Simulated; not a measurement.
Values are calculated unless marked as measured or tabulated.
Task: Isoelectronic series with 26 electrons, each ion in its NIST ground configuration. Code: a radial shooting solver on a logarithmic mesh with Libxc functionals. Model: Dirac Kohn-Sham, PBE, spin-unpolarised, spherical densities, finite nucleus; open shells are shared between the two j in proportion to 2j + 1; Fermi nuclear charge, rms radius of each element as measured or else 0.836 A^(1/3) + 0.57 fm. Total energies (hartree) and orbital eigenvalues (hartree) (* marks an orbital that is empty in some or all of the ions):

ion    configuration  E (hartree)     4s1/2*      3d5/2      3d3/2
Fe      [Ar] 3d6 4s2  -1272.47139   -0.19446   -0.27358   -0.27917
Ga5+        [Ar] 3d8  -1936.27922   -2.44711   -3.71749   -3.73764
Nb15+       [Ar] 3d8  -3725.65351  -12.51678  -20.56738  -20.68849
Pd20+       [Ar] 3d8  -4856.51884  -20.09551  -33.27219  -33.50381
Sb25+       [Ar] 3d8  -6150.18985  -29.39134  -48.77973  -49.18313
Ba30+       [Ar] 3d8   -7611.8044  -40.44409  -67.07940  -67.73523
Pm35+       [Ar] 3d8   -9247.5264  -53.30673  -88.16755  -89.17873
Dy40+       [Ar] 3d8  -11064.6547  -68.04501  -112.0444  -113.5392
Lu45+       [Ar] 3d8  -13072.0168  -84.73953  -138.7126  -140.8478
Os50+       [Ar] 3d8  -15280.1916  -103.4878  -168.1766  -171.1407
Tl55+       [Ar] 3d8  -17701.8189  -124.4071  -200.4421  -204.4592
Rn60+       [Ar] 3d8  -20351.9782  -147.6380  -235.5160  -240.8492
Pa65+       [Ar] 3d8  -23250.4026  -173.3584  -273.4054  -280.3609
Cm70+       [Ar] 3d8  -26419.7631  -201.7770  -314.1186  -323.0498
Md75+       [Ar] 3d8  -29890.2537  -233.1617  -357.6634  -368.9752

Estimate the row of Kr10+ ([Ar] 3d8).

Result: E (hartree) -2753.35466; 4s1/2* -6.63152; 3d5/2 -10.69124; 3d3/2 -10.74650.

Run times: 16 timed runs behind this took 0.08 to 0.1 s of wall time each (median 0.08 s), on one thread (processor not recorded).
